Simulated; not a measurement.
Isolated molecules relaxed with PBE0-D4/def2-TZVP; ΔE leaves out vibrations. CCSD(T)/CBS adds triple-zeta CCSD(T) − MP2 to the extrapolated MP2 energy (def2 sets, frozen cores). Functionals use def2-TZVPP.

Reaction (ligand exchange at the Si–C bond): `FC1([SiH3])O[SiH2]1` + `CB1CN1` → `CB1CN1[SiH3]` + `FC1O[SiH2]1`

```json
{"level": "B2PLYP", "ΔE (kcal/mol)": "-20.8"}
{"level": "HF/def2-TZVPP", "ΔE (kcal/mol)": "-25.3"}
```

Q: What does CCSD(T)/CBS give? (Best estimate.)

A: The calculation gave: -20.1 kcal/mol. The listed levels differ from it by -0.7, -5.2 kcal/mol.

Largest T1 diagnostic among the species: 0.015.

In def2-TZVPP, CCSD(T) changes the Hartree–Fock value by +4.7 kcal/mol (the triples alone add +0.7 kcal/mol) and MP2 changes it by +3.7 kcal/mol. From PBE to PBE0 (25 % exact exchange), in def2-TZVPP and without D4, ΔE moves by −1.7 kcal/mol.

CCSD(T)/CBS has its own doubt, a few kJ/mol and more with outer-core shells, so smaller differences from it don't rank the levels.

Wall times of runs on species here: PBE0-D4/def2-TZVP vibrational analysis (2 runs), 78 s to 2 min each. They ran on 2 threads of Arm Neoverse V1. Shared hosts; development build.
